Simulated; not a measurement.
Reaction (ligand exchange at the Al–C bond): `[OH][AlH][CH]=S` + HI → `[OH][AlH][I]` + `C=S`

Isolated molecules relaxed with PBE0-D4/def2-TZVP; ΔE leaves out vibrations. CCSD(T)/CBS adds triple-zeta CCSD(T) − MP2 to the extrapolated MP2 energy (def2 sets, frozen cores). This one scheme is used for every species. DFT in def2-TZVPP. B3LYP here is the variant with VWN-RPA as its local correlation; programs differ in this. def2 core potentials past Kr. For I outer-core shells are correlated without core-valence functions, which leaves a few kJ/mol of doubt a bond. One conformer a species, not always the lowest.

Question: Is it downhill or uphill in electronic energy at CCSD(T)/CBS, and by how much? (Estimate.)

Answer: the program gave: Downhill: ΔE = -150.0 kJ/mol.

Question: What do these levels give: PBE-D4, r2SCAN-D4, B3LYP-D4, B3LYP, CAM-B3LYP, LC-ωPBE, RPA@PBE/def2-TZVPP, HF/def2-TZVPP, MP2/def2-TZVPP, SCS-MP2/def2-TZVPP, MP2/CBS(def2), CCSD/CBS(def2)? (Estimate.)

Answer: Computed: PBE-D4 -143.0, r2SCAN-D4 -150.1, B3LYP-D4 -144.2, B3LYP -146.9, CAM-B3LYP -145.7, LC-ωPBE -149.9, RPA@PBE/def2-TZVPP -137.4, HF/def2-TZVPP -163.9, MP2/def2-TZVPP -153.5, SCS-MP2/def2-TZVPP -150.7, MP2/CBS(def2) -158.1, CCSD/CBS(def2) -152.1 kJ/mol.

Largest T1 diagnostic among the species: 0.016.

In def2-TZVPP, CCSD(T) changes the Hartree–Fock value by +18.4 kJ/mol (the triples alone add +2.1 kJ/mol) and MP2 changes it by +10.3 kJ/mol. From r2SCAN to r2SCAN0 (25 % exact exchange), in def2-TZVPP and without D4, ΔE moves by −4.3 kJ/mol. At CCSD(T), def2-SVP lies +4.7 kJ/mol from the extrapolated value and def2-TZVPP +4.5 kJ/mol.

Wall-clock times of runs on species here (2 to 7 atoms): CCSD(T)/def2-SVP single point (4 runs), 0.3 to 2.2 s each; LC-wPBE/def2-TZVPP single point (3 runs), 0.75 to 2.9 s each; r2SCAN-D4/def2-TZVPP single point (4 runs), 0.8 to 5.5 s each; PBE0-D4/def2-TZVP vibrational analysis (4 runs), 3.6 to 95 s each. They ran on 2 threads of Arm Neoverse V1 or Intel Xeon Platinum 8375C (where recorded). Some hosts were shared, so the times are rough. The program was a development build.
